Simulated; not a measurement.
Values are calculated unless marked as measured or tabulated.
Species: Cd III. Configuration: [Ar] 3d10 4s2 4p5 4d10 5p1 (not the ground configuration).

Level of theory: Dirac Kohn-Sham, PBE, spin-unpolarised, spherical densities, finite nucleus; open shells fill j = l - 1/2 first; Fermi nuclear charge, rms radius 4.6087 fm (a radial shooting solver on a logarithmic mesh with Libxc functionals).

Energy parts (hartree):
part                        energy
total                  -5592.29968
kinetic                 5864.07301
electron-nucleus      -13523.35728
Hartree                 2220.69902
exchange-correlation    -153.71443

Orbitals (lengths in bohr, moments of r in powers of bohr; r(max) is where P^2 peaks):
\begin{tabular}{lrrr}
orbital & occ. & eigenvalue (hartree) & r(max) \\ \hline
1s1/2 & 2 & -975.2527 & 0.01968 \\
2s1/2 & 2 & -145.6358 & 0.1113 \\
2p1/2 & 2 & -135.6584 & 0.08596 \\
2p3/2 & 4 & -128.5841 & 0.09030 \\
3s1/2 & 2 & -27.99000 & 0.3240 \\
3p1/2 & 2 & -23.98963 & 0.3104 \\
3p3/2 & 4 & -22.72596 & 0.3204 \\
3d3/2 & 4 & -15.64484 & 0.2641 \\
3d5/2 & 6 & -15.38804 & 0.2670 \\
4s1/2 & 2 & -4.87761 & 0.7939 \\
4p1/2 & 2 & -3.58621 & 0.8260 \\
4p3/2 & 3 & -3.36750 & 0.8503 \\
4d3/2 & 4 & -1.37254 & 0.9588 \\
4d5/2 & 6 & -1.34386 & 0.9685 \\
5p1/2 & 1 & -0.62773 & 2.426 \\
5p3/2 & 0 & -0.60699 & 2.504 \\
\end{tabular}

The highest occupied level is 5p1/2 at -17.081 eV. The electron density at the nucleus is 1.595e+05 e/bohr^3.

Run time: the calculation behind this needed 0.13 s (wall time) on one thread (processor not recorded).
